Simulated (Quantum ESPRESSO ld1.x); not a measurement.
Results of a calculation; reference values are marked as such.
All-electron atom: Am V in [Rn] 5f5.

Level of theory: Dirac Kohn-Sham, revPBE, spin-unpolarised, spherical densities, point nucleus; open shells fill j = l - 1/2 first (ld1.x of Quantum ESPRESSO 7.5).

Energy parts (eV):
total: -830459
kinetic: 1038929
electron-nucleus: -2159848
Hartree: 304274
exchange-correlation: -13814

Orbitals (lengths in bohr, moments of r in powers of bohr):
orbital,occ.,eigenvalue (eV),<r^4>
1s1/2,2,-125383,1.641e-07
2s1/2,2,-23738.6,0.00002192
2p1/2,2,-22904.8,0.00001244
2p3/2,4,-18406.1,0.00002484
3s1/2,2,-6085.96,0.0007789
3p1/2,2,-5708.95,0.0006577
3p3/2,4,-4663.47,0.001088
3d3/2,4,-4078.18,0.0006825
3d5/2,6,-3870.21,0.0007866
4s1/2,2,-1611.72,0.01555
4p1/2,2,-1440.61,0.01573
4p3/2,4,-1163.59,0.02472
4d3/2,4,-894.769,0.02544
4d5/2,6,-844.422,0.02877
4f5/2,6,-490.663,0.02897
4f7/2,8,-477.179,0.03073
5s1/2,2,-395.867,0.2688
5p1/2,2,-327.917,0.3182
5p3/2,4,-259.706,0.5035
5d3/2,4,-160.631,0.8130
5d5/2,6,-150.413,0.9297
6s1/2,2,-91.5906,5.870
6p1/2,2,-70.9731,8.821
6p3/2,4,-58.7698,14.65
5f5/2,5,-44.7609,5.088
5f7/2,0,-43.3894,5.575

The highest occupied level is 5f5/2 at -44.761 eV. For comparison, the ionisation energy in NIST's Atomic Spectra Database is 50 eV (theoretical). In exact Kohn-Sham theory the highest level is minus the ionisation energy, but local and semilocal functionals leave it too shallow, through self-interaction and a potential that decays too fast; potentials with the right tail come closer.

Beside tabulated values, note that spin-unpolarised runs miss the spin-polarisation part of the exchange energy of open shells.

Time and hardware: the calculation behind this took 1 s on one thread (processor not recorded).
